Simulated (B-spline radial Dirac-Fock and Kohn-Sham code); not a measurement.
**Db⁷³⁺: eigenvalues, ΔSCF and the reference**

System: dubnium as Db⁷³⁺, [Ar] 3d10 4s2 4p2 (predicted ground configuration).

The density-functional columns are spherical, spin-unpolarised Dirac-Kohn-Sham results without Breit or QED terms: −ε is minus the orbital energy of the initial state and ΔSCF the difference of two total energies. The reference in the last column comes from Dirac-Fock energy differences between relaxed states, corrected for Breit and QED terms. All numbers are from a B-spline atomic structure program, in eV; a selection of levels is shown. The Kohn-Sham columns are given as differences from the reference. For the 1s level of heavy atoms much of the gap between ΔSCF and the reference is the Breit and QED part, -1185.4 eV here; for other levels the error of the functional can be larger.

```
level  LDA −ε − DF  LDA ΔSCF − DF  Dirac-Fock
    K       +177.8        +1204.4    165873.1
   L1       -216.8          +22.8     36937.8
   L2       -105.3         +202.3     35940.5
   L3       -192.2          +34.6     28431.2
   M1       -153.5          -56.6     13240.6
   M2       -113.9           -9.6     12796.3
   M3       -118.9          -30.2     10917.2
   M4        -88.1          +15.2     10276.7
   M5        -93.9           +4.8      9928.2
   N1        -27.9          +21.4      6474.8
 N2,3        -31.3          +15.4      5849.2
```

Values without a named source are computed, but for edge energies of neutral atoms, which are taken from tables.
